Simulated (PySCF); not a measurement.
CH9B6N

Geometry (Å), atoms numbered from 1 in this order:
```xyz
17

B    -0.9797   -1.1385    0.1586
B    -1.1403    0.2956    1.1720
B     0.9230    0.6802   -0.7605
B     0.0726    1.5520    0.5983
B     0.4977   -0.1531    0.7277
B     0.1702   -0.9026   -0.9428
H    -1.3984   -2.1522    0.5804
H    -1.6441    0.3281    2.2319
H     1.9769    0.9882   -1.1730
H     0.5549    2.3831    1.2748
H     1.2900   -0.5887    1.4756
C     0.9619   -1.9672   -1.6817
N     1.5211   -2.7850   -2.2689
H    -1.9250   -0.2003    0.2502
H    -1.2016    1.6027    0.6873
H     0.1956    1.8684   -0.6342
H     0.1250    0.1895   -1.6957
```

Method: GIAO B3LYP/def2-SVP magnetisability, rotational g tensor and spin-rotation constants, non-relativistic, gas phase in PySCF 2.14.0. Geometry: GFN2-xTB.

Give the nuclear spin-rotation constants along the inertial axes (H = +C I·J) beside the isotropic shieldings.

Rotational constants 4.9027, 1.4324, 1.2081 GHz. A star marks the isotopologue with that one atom substituted, in its own axes.
```
atom  isotope  Caa (kHz)  Cbb (kHz)  Ccc (kHz)  mean (kHz)  σ (ppm)
  B1      11B      1.399      0.378      0.153       0.644     86.6
  B2      11B      0.899      0.375      0.227       0.500     93.2
  B3      11B      1.301      0.291      0.210       0.601     91.5
  B4      11B      0.745      0.230      0.162       0.379    125.0
  B5      11B      0.448      0.142      0.061       0.217    160.9
  B6      11B      1.439      0.311      0.130       0.627     96.2
  H7       1H     -0.415      0.069     -0.104      -0.150     26.7
  H8       1H     -0.118     -0.059     -0.082      -0.086     26.8
  H9       1H     -0.354      0.035     -0.100      -0.140     26.7
 H10       1H     -0.185     -0.088     -0.084      -0.119     28.7
 H11       1H     -0.506     -0.150     -0.021      -0.226     32.4
 N13      14N      0.272      0.340      0.274       0.295    -67.9
 H14       1H     -0.192     -0.232     -0.119      -0.181     34.3
 H15       1H     -0.528     -0.065     -0.147      -0.247     32.7
 H16       1H     -0.235     -0.165     -0.130      -0.176     32.5
 H17       1H     -0.735     -0.097     -0.092      -0.308     33.9
 C12     13C*      0.021      0.600      0.497       0.373     77.5
```
For the geometry as given, no vibrational averaging.

The PySCF run behind this (17 atoms in its input) took 26 s of wall time on one thread of Arm Neoverse V2, with a peak memory of 0.79 GiB. The host was shared, so the time is rough.
